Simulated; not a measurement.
Results of a calculation; reference values are marked as such.
Species: the erbium ion Er2+. Configuration: [Xe] 4f11.75 6p0.25 (fractional occupations, a model configuration).

Code: a radial shooting solver on a logarithmic mesh with Libxc functionals. Model: scalar-relativistic Kohn-Sham, SCAN, spin-unpolarised, spherical densities, finite nucleus; meta-GGA in the generalised Kohn-Sham scheme; Fermi nuclear charge, rms radius 5.2516 fm.

Energy parts (eV):
total: -356094.79
kinetic: 386017.33
electron-nucleus: -872765.59
Hartree: 138227.36
exchange-correlation: -7573.89

Orbitals (lengths in bohr, moments of r in powers of bohr; <r^-3> diverges for s and p1/2):
[
 {"orbital": "1s", "occ.": "2", "eigenvalue (eV)": "-57459.51", "<1/r>": "77.54", "<r^-3>": "-"},
 {"orbital": "2s", "occ.": "2", "eigenvalue (eV)": "-9690.889", "<1/r>": "18.07", "<r^-3>": "-"},
 {"orbital": "2p", "occ.": "6", "eigenvalue (eV)": "-8569.223", "<1/r>": "16.68", "<r^-3>": "14330"},
 {"orbital": "3s", "occ.": "2", "eigenvalue (eV)": "-2194.947", "<1/r>": "6.673", "<r^-3>": "-"},
 {"orbital": "3p", "occ.": "6", "eigenvalue (eV)": "-1851.360", "<1/r>": "6.226", "<r^-3>": "3092"},
 {"orbital": "3d", "occ.": "10", "eigenvalue (eV)": "-1421.277", "<1/r>": "5.893", "<r^-3>": "409.0"},
 {"orbital": "4s", "occ.": "2", "eigenvalue (eV)": "-451.1326", "<1/r>": "2.807", "<r^-3>": "-"},
 {"orbital": "4p", "occ.": "6", "eigenvalue (eV)": "-337.5870", "<1/r>": "2.570", "<r^-3>": "693.2"},
 {"orbital": "4d", "occ.": "10", "eigenvalue (eV)": "-185.1328", "<1/r>": "2.269", "<r^-3>": "77.39"},
 {"orbital": "5s", "occ.": "2", "eigenvalue (eV)": "-69.2926", "<1/r>": "1.062", "<r^-3>": "-"},
 {"orbital": "5p", "occ.": "6", "eigenvalue (eV)": "-42.9945", "<1/r>": "0.8846", "<r^-3>": "87.27"},
 {"orbital": "4f", "occ.": "11.75", "eigenvalue (eV)": "-19.8810", "<1/r>": "1.663", "<r^-3>": "10.75"},
 {"orbital": "6p", "occ.": "0.25", "eigenvalue (eV)": "-10.6548", "<1/r>": "0.2974", "<r^-3>": "9.511"}
]

The highest occupied level is 6p at -10.655 eV. Summed over all electrons, <r^2> = 40.93 bohr^2, which gives a Langevin (diamagnetic) susceptibility term of -32.4 x 10^-6 cm^3/mol. The density falls to 0.001 e/bohr^3 at r = 3.50 bohr.

Empty levels of this run are not shown, since the potential may be unsettled where no density lies.

Time and hardware: the calculation behind this took 0.1 s of wall time on one thread (processor not recorded).
